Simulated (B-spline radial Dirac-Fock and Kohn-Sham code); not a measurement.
**X-ray scattering factor of Ta³⁺**

System: the Ta³⁺ ion in the configuration 1s2 2s2 2p6 3s2 3p6 3d10 4s2 4p6 4d10 4f14 5s2 5p6 5d2, inside a Watson sphere of charge -3 and radius 1.8 Å (a model of the Madelung potential; inside it an electron's potential energy is raised by 24.0 eV).

Input file task.json (cfg lists n, l and occupation; rrms is the nuclear radius in fm):

```json
{"items": [{
  "Z": 73,
  "q": 3,
  "cfg": [[1, 0, 2], [2, 0, 2], [2, 1, 6], [3, 0, 2], [3, 1, 6], [3, 2, 10], [4, 0, 2], [4, 1, 6], [4, 2, 10], [4, 3, 14], [5, 0, 2], [5, 1, 6], [5, 2, 2]],
  "A": 181,
  "rrms": 5.3507,
  "watson": [-3, 1.8],
  "do": ["scatter"],
  "s": [0.0, 0.05, 0.1, 0.15, 0.2, 0.25, 0.3, 0.35, 0.4, 0.45, 0.5, 0.6, 0.7, 0.8, 0.9, 1.0, 1.1, 1.2, 1.4, 1.6, 1.8, 2.0, 2.5, 3.0, 3.5, 4.0, 5.0, 6.0],
  "pz": [0, 0.1, 0.2, 0.3, 0.4, 0.5, 0.6, 0.8, 1.0, 1.2, 1.4, 1.6, 1.8, 2.0, 2.5, 3.0, 4.0, 5.0, 7.0, 10.0, 15.0, 20.0, 30.0, 40.0, 60.0, 100.0],
  "hv_scatter": [1000, 8047.8, 10000, 17479.3, 20000, 30000, 200000, 500000]
}]}
```

Launch: `python xray_run.py task.json out`

Model: Dirac-Fock densities. Program: a radial atomic solver. f₀ is the Fourier transform of the spherical electron density, S the Waller-Hartree incoherent function, and s = sin θ/λ.

```tsv
s (Å⁻¹)	f₀	S
0	70.000	0.000
0.05	69.361	0.689
0.1	67.566	2.472
0.15	64.910	4.792
0.2	61.732	7.237
0.25	58.327	9.627
0.3	54.907	11.917
0.35	51.609	14.107
0.4	48.504	16.193
0.45	45.621	18.166
0.5	42.960	20.013
0.6	38.235	23.325
0.7	34.177	26.216
0.8	30.660	28.819
0.9	27.619	31.218
1	25.015	33.449
1.1	22.820	35.536
1.2	20.994	37.498
1.4	18.252	41.106
1.6	16.355	44.298
1.8	14.915	47.046
2	13.678	49.354
2.5	10.854	53.621
3	8.453	56.570
3.5	6.747	58.801
4	5.685	60.566
5	4.573	63.162
6	3.817	64.936
```

f₀ starts at the number of electrons, 70, and has fallen to half at s ≈ 0.68 Å⁻¹. The sum of ⟨r²⟩ over the electrons is 35.27 bohr².

Values without a named source are computed, but for edge energies of neutral atoms, which are taken from tables.
